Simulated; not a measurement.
Consider the ligand exchange at a B–O bond: `CCOB(C)Cl` + `[SiH3]N[SiH3]` → `CB(Cl)N([SiH3])[SiH3]` + `CCO`.

Program: an electronic-structure code. Geometries: PBE0-D4/def2-TZVP. ΔE: electronic, gas phase. CBS: MP2 limit from def2 TZ/QZ plus the TZ coupled-cluster correction, frozen cores. This one scheme is used for every species. Functionals use def2-TZVPP. B3LYP here is the variant with VWN-RPA as its local correlation; programs differ in this. One conformer a species, not always the lowest.

`CCOB(C)Cl`:

```xyz
14

C    -1.246   -0.924    1.503
C    -1.351    0.198    0.500
O    -0.058    0.664    0.128
B     0.666    0.221   -0.908
C     2.086    0.796   -1.196
Cl    0.012   -1.049   -1.988
H    -0.678   -0.607    2.380
H    -2.244   -1.227    1.829
H    -0.752   -1.792    1.062
H    -1.867    1.059    0.930
H    -1.899   -0.123   -0.389
H     2.131    1.219   -2.204
H     2.834   -0.002   -1.170
H     2.367    1.566   -0.477
```

`[SiH3]N[SiH3]`:

Cartesian coordinates in Å:
```
Si -0.115 1.058 1.142
N -0.340 0.341 -0.411
Si 0.240 -1.174 -1.001
H 0.900 0.249 1.861
H -1.369 1.086 1.946
H 0.356 2.464 1.015
H -0.941 0.852 -1.043
H 1.209 -1.695 -0.006
H 0.910 -1.009 -2.320
H -0.851 -2.172 -1.184
```

`CB(Cl)N([SiH3])[SiH3]`:

Z-matrix (Å, degrees):
```
C
B 1 1.562
H 1 1.089 2 114.9
H 1 1.094 2 109.6 3 -122.5
H 1 1.095 2 109.4 3 122.0
Cl 2 1.799 1 115.5 3 177.6
N 2 1.411 1 128.4 3 -2.6
Si 7 1.765 2 119.5 1 179.3
Si 7 1.754 2 125.8 1 -0.8
H 8 1.481 7 111.8 2 63.5
H 8 1.480 7 111.8 2 -61.8
H 8 1.489 7 104.4 2 -179.1
H 9 1.485 7 109.7 2 118.9
H 9 1.480 7 110.6 2 -1.8
H 9 1.485 7 109.4 2 -122.1
```

`CCO`:

Z-matrix (Å, degrees):
```
C
C 1 1.513
H 1 1.092 2 110.6
H 1 1.093 2 110.8 3 120.4
H 1 1.095 2 111.1 3 -120.1
O 2 1.413 1 112.9 3 56.8
H 2 1.099 1 110.2 3 -178.8
H 2 1.093 1 110.3 3 -60.9
H 6 0.961 2 108.2 1 58.8
```

| level | ΔE (kJ/mol) | difference from CCSD(T)/CBS |
| --- | --- | --- |
| PBE-D4 | 32.2 | -3.3 |
| r2SCAN-D4 | 39.4 | 3.9 |
| PBE0-D4 | 32.9 | -2.6 |
| B3LYP-D4 | 39.5 | 4.0 |
| ωB97X-V | 39.5 | 4.0 |
| ωB97M-V | 36.9 | 1.4 |
| B2PLYP | 44.6 | 9.1 |
| PBE | 38.3 | 2.8 |
| r2SCAN | 40.8 | 5.3 |
| PBE0 | 38.3 | 2.8 |
| B3LYP | 49.6 | 14.1 |
| HF/def2-TZVPP | 57.3 | 21.8 |
| MP2/def2-TZVPP | 34.2 | -1.3 |
| SCS-MP2/def2-TZVPP | 38.5 | 3.0 |
| CCSD/def2-TZVPP | 39.4 | 3.9 |
| CCSD(T)/def2-TZVPP | 36.4 | 0.9 |
| HF/def2-QZVPP | 57.7 | 22.2 |
| MP2/def2-QZVPP | 33.8 | -1.7 |
| SCS-MP2/def2-QZVPP | 38.4 | 2.9 |
| HF/CBS(def2) | 57.8 | 22.3 |
| MP2/CBS(def2) | 33.3 | -2.2 |
| CCSD/CBS(def2) | 38.5 | 3.0 |
| CCSD(T)/CBS | 35.5 | 0 |

Largest T1 diagnostic among the species: 0.012.

The D4 term adds −10.1 kJ/mol with B3LYP and −5.4 kJ/mol with PBE0; it sums over pairs of atoms, weighted by their polarisabilities, and B3LYP, whose exchange is more repulsive, gets the larger term. In def2-TZVPP, CCSD(T) changes the Hartree–Fock value by −21.0 kJ/mol (the triples alone add −3.1 kJ/mol) and MP2 changes it by −23.1 kJ/mol.

CCSD(T)/CBS has its own doubt, a few kJ/mol and more with outer-core shells, so smaller differences from it don't rank the levels.

Wall-clock times of runs on species here (9 to 15 atoms): PBE-D4/def2-TZVPP single point (4 runs), 2.1 to 11 s each on 2 to 3 threads, plus one NVIDIA H100 GPU for 2 of the runs; r2SCAN-D4/def2-TZVPP single point (4 runs), 3.2 to 19 s each on 2 to 3 threads, plus one NVIDIA H100 GPU for 2 of the runs; wB97X-V/def2-TZVPP single point (4 runs), 5.5 to 33 s each on 2 to 3 threads, plus one NVIDIA H100 GPU for 2 of the runs; MP2/def2-QZVPP single point (3 runs), 5.5 to 15 s each on 2 to 3 threads, plus one NVIDIA H100 GPU for 2 of the runs; CCSD(T)/def2-TZVPP single point (4 runs), 7 to 30 s each on 2 to 3 threads, plus one NVIDIA H100 GPU for 3 of the runs; PBE0-D4/def2-TZVP vibrational analysis (3 runs), 63 s to 5.3 min each on 2 to 3 threads, plus one NVIDIA H100 GPU for one of the runs. The processor was AMD EPYC 7R13 (where recorded). Some hosts and some GPUs were shared, so the times are rough. The program was a development build.
